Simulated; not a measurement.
Reactions of C3H7B2Cl (`C=CB(C)BCl`).

Gas-phase electronic energies from the program, PBE0-D4/def2-TZVP geometries. CCSD(T)/CBS adds triple-zeta CCSD(T) − MP2 to the extrapolated MP2 energy (def2 sets, frozen cores). This one scheme is used for every species, atoms too. Functionals use def2-TZVPP. Open shells (•) are unrestricted, without spin–orbit coupling. Spin–orbit coupling would lower the free atoms: a little for B, C, Cl. Bonds to Ga are less sure, by a few kJ/mol each and by 10 to 20 or more in all where they break to atoms, as the def2 sets lack core-valence functions. Scalar relativity is left out up to krypton. Each species was taken in one conformer, which may not be the lowest. Close contacts that the SMILES don't draw, and that count in the energies: H···B 1.50 Å in `CB1CB1CCl`.

```csv
reaction,B2PLYP (eV),CCSD(T)/CBS(def2) (eV)
`C=CB(C)BCl` + `CO[SiH3]` → `COBCl` + `C=CB(C)[SiH3]`,-0.59,-0.58
`C=CB(C)BCl` + H–F → `CB(F)BCl` + `C=C`,-1.30,-1.17
`C=CB(C)BCl` + `C[SiH2]C=N` → `C[SiH2]BCl` + `C=CB(C)C=N`,-0.14,-0.16
`C=CB(C)BCl` + `N=C[SiH](N)F` → `N[SiH](F)BCl` + `C=CB(C)C=N`,-0.02,-0.03
`C=CB(C)BCl` + `[F][GaH2]` → `C=C[B](C)[GaH][F]` + `BCl`,-0.04,-0.07
`C=CB(C)BCl` → `CB1CB1CCl`,1.60,1.55
`C=CB(C)BCl` + `[SiH3][SiH3]` → `C=CB(C)[SiH3]` + `[SiH3]BCl`,0.29,0.28
`C=CB(C)BCl` + `OC(F)Cl` → `C=CB(C)Cl` + `OC(F)BCl`,-1.56,-1.55
`C=CB(C)BCl` + SiH₄ → `CB([SiH3])BCl` + `C=C`,0.34,0.31
`C=CB(C)BCl` → 2 B• + 3 C• + Cl• + 7 H•,52.86,53.00
```

Largest T1 diagnostic: 0.014, for `[F][GaH2]`.

Wall-clock times of runs on species here (2 to 14 atoms): PBE0-D4/def2-TZVPP single point (23 runs), 0.15 to 7.5 s each on 2 to 4 threads, plus one NVIDIA H100 GPU for one of the runs; PBE0-D4/def2-TZVP vibrational analysis (18 runs), 1.2 s to 3.3 min each on 2 to 4 threads, plus one NVIDIA H100 GPU for one of the runs. They ran on various AMD EPYC, Arm Neoverse and Intel Xeon processors (where recorded). Some hosts and some GPUs were shared with other jobs. The program was a development build.
